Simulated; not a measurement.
`C=CO[SiH2]F` and `BC(=C)O[SiH2]F` differ in one atom or group.

PBE0-D4/def2-TZVP geometries, multiplicity 1. Each molecule was computed in one conformer, which needn't be the lowest.

```json
{"property": "HOMO energy (PBE0/def2-TZVPP) / eV", "`C=CO[SiH2]F`": "-7.25"}
{"property": "size of the dipole moment (B3LYP/def2-TZVPP) / D", "`C=CO[SiH2]F`": "1.28"}
{"property": "HOMO–LUMO gap (PBE/def2-TZVPP) / eV", "`C=CO[SiH2]F`": "5.33"}
{"property": "HOMO–LUMO gap (PBE0/def2-TZVPP) / eV", "`C=CO[SiH2]F`": "7.53"}
{"property": "HOMO–LUMO gap (ωB97M-V/def2-TZVPP) / eV", "`C=CO[SiH2]F`": "11.69"}
{"property": "size of the dipole moment (PBE/def2-TZVPP) / D", "`C=CO[SiH2]F`": "1.17"}
```

(1) Give the same properties after the change, and the shifts. (An estimate is asked.)

Results:

(1) The program gave:
```tsv
property	`BC(=C)O[SiH2]F`	shift
HOMO energy (PBE0/def2-TZVPP) / eV	-7.64	-0.39
size of the dipole moment (B3LYP/def2-TZVPP) / D	1.70	0.42
HOMO–LUMO gap (PBE/def2-TZVPP) / eV	3.14	-2.19
HOMO–LUMO gap (PBE0/def2-TZVPP) / eV	5.20	-2.33
HOMO–LUMO gap (ωB97M-V/def2-TZVPP) / eV	9.38	-2.31
size of the dipole moment (PBE/def2-TZVPP) / D	1.50	0.33
```

With PBE0 the HOMO falls by 0.39 eV and the LUMO falls by 2.71 eV, so the gap narrows by about 2.32 eV. PBE moves the HOMO by -0.45 eV and ωB97M-V by -0.31 eV. Dipoles are sizes alone; their direction can turn.

B3LYP here is the variant with VWN-RPA as its local correlation; programs differ in this.

Positive LUMOs are unbound, so they and the gaps depend on the basis.

Wall times of runs on species here (10 to 12 atoms): PBE0-D4/def2-TZVPP single point (2 runs), 2.2 to 2.9 s each; wB97M-V/def2-TZVPP single point (2 runs), 8.5 to 11 s each; PBE0-D4/def2-TZVP relaxation (2 runs), 25 to 33 s each. They ran on 4 threads of Arm Neoverse V1 or Arm Neoverse V2. The hosts were shared, so the times are rough. The program was a development build.
